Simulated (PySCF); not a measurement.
Species: (Me)3Ti-NH-SiH3, C3H13NSiTi (singlet state).
Bonds: Ti1–C2, Ti1–C3, Ti1–C4, Ti1–N5, N5–Si6. Hydrogens: H7, H8, H9 on C2; H10, H11, H12 on C3; H13, H14, H15 on C4; H16 on N5; H17, H18, H19 on Si6.

Theory: PySCF 2.14.0, PBE0-D3(BJ)/def2-SVP geometry optimisation, gas phase.

(1) Give the optimised bond lengths and angles.

## Answers

(1) 
| bond | length (pm) |
| --- | --- |
| Ti1–C2, Ti1–C3, Ti1–C4 | 206.1 |
| Ti1–N5 | 187.5 |
| C2–H7 and 8 like bonds | 110.4 |
| N5–Si6 | 174.3 |
| N5–H16 | 102.1 |
| Si6–H17, Si6–H18, Si6–H19 | 149.6 |

Bonds in one row agree within 1 pm and their mean is given. A selection of angles:
| angle | degrees |
| --- | --- |
| C2–Ti1–C3 | 106.4 |
| C2–Ti1–C4 | 108.9 |
| C2–Ti1–N5 | 110.5 |
| C3–Ti1–C4 | 108.1 |
| C4–Ti1–N5 | 112.6 |
| Ti1–C2–H7 | 110.8 |
| Ti1–C2–H8 | 107.8 |
| H7–C2–H8 | 108.9 |
| Ti1–C3–H11 | 109.8 |
| Ti1–N5–Si6 | 123.9 |
| Ti1–N5–H16 | 119.6 |
| Si6–N5–H16 | 116.5 |
| N5–Si6–H17 | 112.6 |
| N5–Si6–H18 | 106.6 |
| H17–Si6–H18 | 108.6 |
| H17–Si6–H19 | 107.6 |

Torsions: C2–Ti1–N5–Si6 57° (synclinal).

Ti1 (titanium bonded to 3 C and N) is tetrahedral (angles from 106.4° to 112.6°). All 3 C–Ti bonds measure 2.060 to 2.062 Å. N5 (nitrogen bonded to Si, Ti and H) is planar (angles 123.9°, 119.6° and 116.5°, sum 360.0°, 0.01 Å off the plane of its three neighbours). Si6 (silicon bonded to N and 3 H) is tetrahedral (angles from 106.6° to 112.6°).

Point group: near Cs, missed by 0.32 Å at most; the miss may be what the optimiser left on a soft mode. Not checked by PBE0-D3(BJ)/def2-SVP frequencies.

The run took 13 min wall, 10 min CPU on an Intel Xeon at 2.50 GHz with one thread, on a shared host, and the process peaked at 0.73 GiB of memory. That covers the optimisation of the geometry.
